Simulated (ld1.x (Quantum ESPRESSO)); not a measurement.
## Scattering properties, PAW potential for Pm

ld1.x (Quantum ESPRESSO) 7.5 input, shortened:

```
&input
   title='Pm', zed=61., rel=2, dft='PZ', iswitch=3,
   config='[Xe] 4f5 5d0 6s2 6p0', rel_dist='average'
 /
 &inputp
   pseudotype=3, lpaw=.true., tm=.true., lloc=-1, rcloc=2.35,
   nlcc=.true., new_core_ps=.true.,
   which_augfun='BESSEL', rmatch_augfun=0.90
 /
8
5S  1  0   2.00   0.00  2.10  2.70  0.0
6S  2  0   2.00   0.00  2.10  2.70  0.0
5P  2  1   6.00   0.00  2.20  2.65  0.0
6P  3  1   0.00   0.00  2.20  2.65  0.0
5D  3  2   0.00   0.00  2.30  2.90  0.0
5D  3  2   0.00   2.30  2.30  2.90  0.0
4F  4  3   5.00   0.00  1.00  1.05  0.0
4F  4  3   0.00   1.60  1.00  1.05  0.0
 &test
   configts(1)='4f5 5s2 5p6 5d0 6s2 6p0'
 /
```

Open shells are filled in proportion to 2j + 1 (rel_dist='average').

The phase is arctan(r·u′/u) with u = r·R(r), unwrapped; energies in Ry, scanned from -5 to 5 Ry. A pole is an energy at which the radial function vanishes at the test radius. The pseudo phase is shifted by a multiple of π to meet the all-electron one at the reference energy, and phase errors are pseudo minus all-electron; the curves can meet again beyond the range given. Levels narrower than the energy grid can be missing from the lists of poles.

| channel | radius (bohr) | reference energy (Ry) | poles, all-electron | poles, pseudo | unbroken range about the reference energy with phases within 0.05 rad | phase error 1 Ry above the reference energy (rad) |
| --- | --- | --- | --- | --- | --- | --- |
| s | 3.14 | -0.27 | -3.04, 2.16 | -3.04, 2.21 | below 4.3 | +0.002 |
| p1/2 | 3.14 | -0.10 | -1.73, 3.11 | -1.69, 2.69 | -1.6 to 0.6 | -0.092 |
| p3/2 | 3.14 | -0.09 | -1.45, 3.41 | -1.45, 3.40 | the whole range | -0.008 |
| d3/2 | 3.14 | -0.15 | 0.54 | 0.54 | above -2.0 | +0.001 |
| d5/2 | 3.14 | -0.14 | 0.58 | 0.59 | above -3.6 | +0.001 |
| f5/2 | 3.14 | -0.19 | -0.15, 3.05 | -0.15, 3.06 | below 4.9 | +0.000 |
| f7/2 | 3.14 | -0.16 | -0.12, 3.07 | -0.12, 3.08 | below 5.0 | +0.000 |

The ghost test of this file was not conclusive.

Phases in the p1/2 channel:

```csv
E (Ry),all-electron,pseudo
-5.00,1.417,1.418
-4.74,1.412,1.413
-4.48,1.406,1.407
-4.22,1.399,1.401
-3.96,1.392,1.394
-3.70,1.383,1.386
-3.44,1.373,1.376
-3.18,1.360,1.364
-2.92,1.343,1.347
-2.66,1.317,1.324
-2.40,1.272,1.283
-2.14,1.140,1.164
-1.88,-1.043,-1.034
-1.62,-1.660,-1.700
-1.36,-1.748,-1.759
-1.10,-1.798,-1.804
-0.84,-1.843,-1.847
-0.58,-1.895,-1.897
-0.32,-1.963,-1.964
-0.06,-2.065,-2.065
0.20,-2.240,-2.243
0.46,-2.583,-2.607
0.72,-3.234,-3.315
0.98,-3.886,-3.973
1.24,-4.230,-4.295
1.50,-4.404,-4.456
1.76,-4.505,-4.550
2.02,-4.571,-4.612
2.28,-4.618,-4.658
2.54,-4.654,-4.694
2.80,-4.683,-4.725
3.06,-4.708,-4.753
3.32,-4.731,-4.780
3.58,-4.752,-4.807
3.84,-4.773,-4.837
4.10,-4.794,-4.870
4.36,-4.817,-4.911
4.62,-4.844,-4.965
4.88,-4.876,-5.041
```

Time and hardware: the calculation behind this took 2.3 s (wall time) on one thread (processor not recorded).
